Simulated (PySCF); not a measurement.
Intended: Se, charge +1, quartet, BLYP/6-311G** run with PySCF.

The PySCF input:
```python
from pyscf import gto, scf, dft

mol = gto.Mole()
mol.atom = '''
    Se    0.000000    0.000000    0.000000
'''
mol.basis = '6-311g**'
mol.charge = 1
mol.spin = 4
mol.verbose = 5
mol.build()

mf = dft.UKS(mol)
mf.xc = 'blyp'
mf.kernel()
```

It wrote (shortened):

```
Traceback (most recent call last):
  File "input.py", line 11, in <module>
  File "site-packages/pyscf/gto/mole.py", line 2604, in build
  File "site-packages/pyscf/gto/mole.py", line 2392, in nelec
RuntimeError: Electron number 33 and spin 4 are not consistent
Note mol.spin = 2S = Nalpha - Nbeta, not 2S+1
```

### Question
Why isn't this the intended calculation, and what should change?

### Answer
spin was given the multiplicity 2S+1, but PySCF reads 2S. The program stops before any SCF cycle: `RuntimeError: Electron number 33 and spin 4 are not consistent`. Mend: spin=3.
```diff
 mol.charge = 1
-mol.spin = 4
+mol.spin = 3
 mol.build()
```
The mended run converges to -2401.13969 Eh.
